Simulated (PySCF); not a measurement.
Computed with PBE-D3(BJ)/def2-TZVPD // PBE0-D3(BJ)/def2-TZVPD (PySCF). Gas-phase values, no solvent. 

Reference species (SMILES): `[C-]#[N+][B-][SiH3]` (charge -1, multiplicity 3).

The highest occupied spin orbital is at +0.92 eV. It lies above zero, so at this level the electron is not bound and is held only by the finite basis, as is common for anions with PBE. This energy and its shift depend on the basis set and are not detachment energies.

After one change (still charge -1, multiplicity 3): the highest occupied spin orbital rises by 0.26 eV.

Which change was made? The new species is one of these.
A. `C#C[B-][SiH3]`
B. `[SiH3][B-][SiH3]`
C. `[BH-][SiH3]`
D. `N#C[B-][SiH3]`

A, `C#C[B-][SiH3]`
